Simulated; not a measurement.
Nudged elastic band run: CH7BClNO

The input (input.yaml):

```yaml
crystal:
  periodic: [false, false, false]
  atoms:
    - { symbol: B, position_ang: [0.051587, -0.299852, 0.188382] }
    - { symbol: "N", position_ang: [-0.002279, -0.109273, 1.612535] }
    - { symbol: H, position_ang: [-0.871908, -0.223465, 2.121342] }
    - { symbol: H, position_ang: [0.816382, -0.319968, 2.177038] }
    - { symbol: O, position_ang: [1.303974, -0.499668, -0.322564] }
    - { symbol: H, position_ang: [1.310339, -0.52992, -1.285589] }
    - { symbol: C, position_ang: [-1.257725, -0.160717, -0.677136] }
    - { symbol: H, position_ang: [-2.110127, -0.707712, -0.241438] }
    - { symbol: H, position_ang: [-1.5489, 0.905046, -0.698969] }
    - { symbol: H, position_ang: [-1.141146, -0.494329, -1.720126] }
    - { symbol: Cl, position_ang: [-0.132425, 2.992428, 1.235947] }
    - { symbol: H, position_ang: [-0.030172, 1.682031, 1.476077] }
basis:
  gaussian: { orbitals: def2-SVP }
hamiltonian:
  xc: r2scan
neb:
  order_check: false
  images: 7
  f_tol: 0.05
  max_iterations: 60
  final_atoms:
    - { symbol: B, position_ang: [0.0917373, 0.33958857, 0.12312358] }
    - { symbol: "N", position_ang: [-0.12995335, 0.19359192, 1.74294262] }
    - { symbol: H, position_ang: [-0.45909819, -0.74467282, 1.98501197] }
    - { symbol: H, position_ang: [0.77646087, 0.35025025, 2.19281108] }
    - { symbol: O, position_ang: [1.14427844, -0.58683079, -0.09096417] }
    - { symbol: H, position_ang: [1.36098575, -0.65190694, -1.02729718] }
    - { symbol: C, position_ang: [-1.30288281, 0.1117716, -0.62878565] }
    - { symbol: H, position_ang: [-1.69027257, -0.91362394, -0.48196105] }
    - { symbol: H, position_ang: [-2.08968636, 0.82378072, -0.32716164] }
    - { symbol: H, position_ang: [-1.17152254, 0.24695324, -1.71571184] }
    - { symbol: Cl, position_ang: [0.64550788, 2.17376719, 0.00084776] }
    - { symbol: H, position_ang: [-0.78795441, 0.89193201, 2.09264353] }
  initial_path:
    images:
      - { positions_ang: [[0.051587, -0.299852, 0.188382], [-0.002279, -0.109273, 1.612535], [-0.871908, -0.223465, 2.121342], [0.816382, -0.319968, 2.177038], [1.303974, -0.499668, -0.322564], [1.310339, -0.52992, -1.285589], [-1.257725, -0.160717, -0.677136], [-2.110127, -0.707712, -0.241438], [-1.5489, 0.905046, -0.698969], [-1.141146, -0.494329, -1.720126], [-0.132425, 2.992428, 1.235947], [-0.030172, 1.682031, 1.476077]] }
      - { positions_ang: [[0.03817779, -0.22647029, 0.14174014], [-0.00179979, -0.07835685, 1.68482647], [-0.87378158, -0.22831131, 2.19983612], [0.83219138, -0.1691782, 2.23978346], [1.28257288, -0.38112618, -0.41794866], [1.36002211, -0.6428929, -1.17640233], [-1.29036842, -0.12104069, -0.70711423], [-2.07184928, -0.76194539, -0.32039586], [-1.65765799, 0.90043738, -0.64942457], [-1.15263416, -0.36199746, -1.76209362], [-0.0706698, 2.75619055, 1.0920744], [-0.00660313, 1.54929233, 1.54061767]] }
      - { positions_ang: [[0.02476858, -0.15308857, 0.09509828], [-0.00132058, -0.0474407, 1.75711794], [-0.87565516, -0.23315762, 2.27833023], [0.84800077, -0.0183884, 2.30252893], [1.26117176, -0.26258436, -0.51333331], [1.40970521, -0.7558658, -1.06721566], [-1.32301184, -0.08136437, -0.73709247], [-2.03357156, -0.81617879, -0.39935372], [-1.76641598, 0.89582876, -0.59988014], [-1.16412232, -0.22966591, -1.80406123], [-0.00891461, 2.5199531, 0.94820181], [0.01696575, 1.41655366, 1.60515834]] }
      - { positions_ang: [[0.01135937, -0.07970686, 0.04845643], [-0.00084138, -0.01652455, 1.8294094], [-0.87752874, -0.23800392, 2.35682435], [0.86381015, 0.1324014, 2.36527439], [1.23977064, -0.14404254, -0.60871797], [1.45938832, -0.86883869, -0.95802899], [-1.35565526, -0.04168806, -0.7670707], [-1.99529385, -0.87041218, -0.47831158], [-1.87517398, 0.89122013, -0.55033571], [-1.17561049, -0.09733437, -1.84602885], [0.05284059, 2.28371564, 0.80432921], [0.04053462, 1.28381499, 1.66969902]] }
      - { positions_ang: [[-0.00204984, -0.00632515, 0.00181457], [-0.00036217, 0.0143916, 1.90170087], [-0.87940232, -0.24285023, 2.43531846], [0.87961953, 0.28319121, 2.42801985], [1.21836952, -0.02550072, -0.70410263], [1.50907143, -0.98181159, -0.84884232], [-1.38829868, -0.00201174, -0.79704893], [-1.95701613, -0.92464558, -0.55726944], [-1.98393197, 0.88661151, -0.50079129], [-1.18709865, 0.03499717, -1.88799646], [0.11459579, 2.04747819, 0.66045662], [0.06410349, 1.15107632, 1.73423969]] }
      - { positions_ang: [[0.02139695, 0.08015328, 0.03214182], [-0.03275996, 0.05919168, 1.86201131], [-0.77432629, -0.36830588, 2.32274184], [0.85382987, 0.29995597, 2.36921766], [1.19984675, -0.16583324, -0.55081801], [1.47205001, -0.89933543, -0.89345603], [-1.36694472, 0.02643409, -0.75498311], [-1.89033024, -0.92189017, -0.53844234], [-2.01037057, 0.87090381, -0.45738387], [-1.18320462, 0.08798619, -1.84492531], [0.24732381, 2.07905044, 0.4955544], [-0.14891098, 1.08629024, 1.82384065]] }
      - { positions_ang: [[0.04484373, 0.16663171, 0.06246907], [-0.06515776, 0.10399176, 1.82232174], [-0.66925026, -0.49376153, 2.21016521], [0.8280402, 0.31672073, 2.31041547], [1.18132398, -0.30616576, -0.3975334], [1.43502859, -0.81685926, -0.93806975], [-1.34559075, 0.05487993, -0.71291729], [-1.82364435, -0.91913476, -0.51961524], [-2.03680917, 0.85519611, -0.41397646], [-1.17931059, 0.14097521, -1.80185415], [0.38005184, 2.11062269, 0.33065219], [-0.36192546, 1.02150417, 1.91344161]] }
      - { positions_ang: [[0.06829052, 0.25311014, 0.09279632], [-0.09755555, 0.14879184, 1.78263218], [-0.56417422, -0.61921717, 2.09758859], [0.80225053, 0.33348549, 2.25161328], [1.16280121, -0.44649828, -0.24424878], [1.39800717, -0.7343831, -0.98268347], [-1.32423678, 0.08332577, -0.67085147], [-1.75695846, -0.91637935, -0.50078815], [-2.06324776, 0.83948841, -0.37056905], [-1.17541657, 0.19396422, -1.758783], [0.51277986, 2.14219494, 0.16574998], [-0.57493994, 0.95671809, 2.00304257]] }
      - { positions_ang: [[0.0917373, 0.33958857, 0.12312358], [-0.12995335, 0.19359192, 1.74294262], [-0.45909819, -0.74467282, 1.98501197], [0.77646087, 0.35025025, 2.19281108], [1.14427844, -0.58683079, -0.09096417], [1.36098575, -0.65190694, -1.02729718], [-1.30288281, 0.1117716, -0.62878565], [-1.69027257, -0.91362394, -0.48196105], [-2.08968636, 0.82378072, -0.32716164], [-1.17152254, 0.24695324, -1.71571184], [0.64550788, 2.17376719, 0.00084776], [-0.78795441, 0.89193201, 2.09264353]] }
```

Launched with:

```bash
$ dft run input.yaml --threads 4 --pin off --max-ram 5120MiB --backend cpu --events-out ev --progress --plain --runs-dir out
```

Output, in part (warnings, iteration lines, the closing report on the highest movable image, with atoms numbered from 0):

```
NEB end point (image 0): max|allowed force component| = 1.721e-2 eV/Å (the criterion of neb.relax_end_points is 1.000e-2)
NEB end point (image 8): max|allowed force component| = 1.602e-2 eV/Å (the criterion of neb.relax_end_points is 1.000e-2)
NEB iter   1: max|band force component| = 1.874e1 eV/Å  barrier→ = 3.5296 eV  barrier← = 3.7739 eV  Δτ_max = 0.2000 Å  (251 SCF iters)
NEB iter   2: max|band force component| = 2.645e0 eV/Å  barrier→ = 1.8999 eV  barrier← = 2.1441 eV  Δτ_max = 0.2000 Å  (246 SCF iters)
NEB iter   3: max|band force component| = 1.894e0 eV/Å  barrier→ = 1.1364 eV  barrier← = 1.3806 eV  Δτ_max = 0.2000 Å  (225 SCF iters)
NEB iter   4: max|band force component| = 1.841e0 eV/Å  barrier→ = 0.7452 eV  barrier← = 0.9895 eV  Δτ_max = 0.2000 Å  (235 SCF iters)
NEB iter   5: max|band force component| = 3.650e0 eV/Å  barrier→ = 0.4672 eV  barrier← = 0.7115 eV  Δτ_max = 0.1015 Å  (230 SCF iters)
NEB iter   6: max|band force component| = 1.130e0 eV/Å  barrier→ = 0.3766 eV  barrier← = 0.6208 eV  Δτ_max = 0.1155 Å  (201 SCF iters)
NEB iter   7: max|band force component| = 9.467e-1 eV/Å  barrier→ = 0.3486 eV  barrier← = 0.5929 eV  Δτ_max = 0.1232 Å  (208 SCF iters)
NEB iter   8: max|band force component| = 3.670e-1 eV/Å  barrier→ = 0.3620 eV  barrier← = 0.6062 eV  CI = image 4  Δτ_max = 0.0910 Å  (211 SCF iters)
NEB iter   9: max|band force component| = 4.416e-1 eV/Å  barrier→ = 0.3908 eV  barrier← = 0.6350 eV  CI = image 4  Δτ_max = 0.0456 Å  (207 SCF iters)
NEB iter  10: max|band force component| = 2.238e-1 eV/Å  barrier→ = 0.3872 eV  barrier← = 0.6315 eV  CI = image 4  Δτ_max = 0.0512 Å  (212 SCF iters)
NEB iter  11: max|band force component| = 1.024e-1 eV/Å  barrier→ = 0.3864 eV  barrier← = 0.6307 eV  CI = image 4  Δτ_max = 0.0147 Å  (218 SCF iters)
NEB iter  12: max|band force component| = 7.497e-2 eV/Å  barrier→ = 0.3862 eV  barrier← = 0.6305 eV  CI = image 4  Δτ_max = 0.0114 Å  (212 SCF iters)
NEB iter  13: max|band force component| = 3.053e-2 eV/Å  barrier→ = 0.3861 eV  barrier← = 0.6304 eV  CI = image 4  Δτ_max = 0.0000 Å  (397 SCF iters)
Total energy: -17878.36913888 eV, -657.0179474601 hartree
Atom 0 at     0.013368    -0.037389     0.199284 Å, force     0.003010     0.013709    -0.008416 eV/Å
Atom 1 at    -0.055606     0.166479     1.720884 Å, force     0.007616     0.013073     0.001568 eV/Å
Atom 2 at    -0.935238    -0.071129     2.177727 Å, force    -0.004484    -0.004669     0.001432 eV/Å
Atom 3 at     0.743552    -0.217688     2.227429 Å, force    -0.000366    -0.001750     0.000623 eV/Å
Atom 4 at     1.237539    -0.490299    -0.173512 Å, force     0.001167    -0.006775     0.001772 eV/Å
Atom 5 at     1.345423    -0.537078    -1.131099 Å, force    -0.001387    -0.000073     0.000788 eV/Å
Atom 6 at    -1.316112    -0.097624    -0.624292 Å, force    -0.003138    -0.005281     0.004622 eV/Å
Atom 7 at    -1.747516    -1.115174    -0.566641 Å, force    -0.002027    -0.001212    -0.002528 eV/Å
Atom 8 at    -2.064260     0.616892    -0.252350 Å, force    -0.000848    -0.000975    -0.001432 eV/Å
Atom 9 at    -1.149332     0.127758    -1.688739 Å, force     0.002004     0.002104     0.001365 eV/Å
Atom 10 at     0.254042     2.568827     0.410626 Å, force    -0.000172    -0.002219     0.001540 eV/Å
Atom 11 at     0.061739     1.321027     1.566182 Å, force    -0.001373    -0.005933    -0.001335 eV/Å
Dipole moment:    -0.238629    -1.132296     0.342729 e Å
```

The run converged. A vibrational analysis at the climbing image gives one clearly imaginary mode, 408i cm⁻¹: a first-order saddle point. The orbitals stay closed-shell, which can raise the energy where a bond breaks towards radicals; this wasn't checked here.

Final band (atoms are numbered from 1 in the order of the input):

```csv
image,path coordinate (Å),energy (kcal/mol),Cl11–H12 (Å),B1–Cl11 (Å),N2–H12 (Å)
0,0.00,0.0,1.34,3.46,1.80
1,0.55,0.1,1.34,3.46,1.80
2,1.09,0.3,1.33,3.38,1.80
3,1.64,2.0,1.37,3.01,1.66
4,2.19,8.9,1.71,2.63,1.17
5,2.75,0.9,2.05,2.13,1.04
6,3.31,-4.5,2.53,1.93,1.02
7,3.88,-5.3,2.67,1.92,1.02
8,4.44,-5.6,2.84,1.92,1.02
```

Run time: 2.8 min on 4 threads of Arm Neoverse V2, with other jobs on the host, peak memory 0.18 GiB.
